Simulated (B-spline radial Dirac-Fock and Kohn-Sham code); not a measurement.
**The L3-M23M23 Auger spectrum of Pa⁵²⁺**

System: Pa⁵²⁺, configuration [Kr] 4d3.

Input file task.json (cfg lists n, l and occupation; rrms is the nuclear radius in fm):

```json
{"items": [{
  "Z": 91,
  "q": 52,
  "cfg": [[1, 0, 2], [2, 0, 2], [2, 1, 6], [3, 0, 2], [3, 1, 6], [3, 2, 10], [4, 0, 2], [4, 1, 6], [4, 2, 3]],
  "A": 231,
  "rrms": 5.6995,
  "do": ["binding", "quiet", "double"]
}]}
```

Launch: `python xray_run.py task.json out`

Calculated with a radial atomic solver, using relaxed Dirac-Fock hole states (ΔSCF) with Breit and QED corrections and a finite nucleus. The two-hole levels come from diagonalising the Coulomb interaction among the jj configurations; intensities are independent-particle Coulomb rates. Kinetic energies are from the vacuum level. No correlation. Open outer shells are spectators and are not coupled to the holes.

```csv
kinetic energy (eV),J,leading jj holes (weight),leading LS term (weight)
3961.9,0,M2M2 (1.00),³P0 (0.65)
4832.8,2,M2M3 (1.00),¹D2 (0.68)
4845.2,1,M2M3 (1.00),³P1 (1.00)
5678.8,0,M3M3 (1.00),¹S0 (0.65)
5703.6,2,M3M3 (1.00),³P2 (0.68)
```

The intensity is shared as follows: 5703.6 eV 40.6 %, 4832.8 eV 32.5 %, 4845.2 eV 14.3 %, 5678.8 eV 12.6 %, 3961.9 eV 0.0 %.

The strongest line, by its leading LS label ³P2, lies at 5703.6 eV. The mean weight of the leading component is 1.00 in jj and 0.73 in LS coupling, so jj labels describe these levels better.
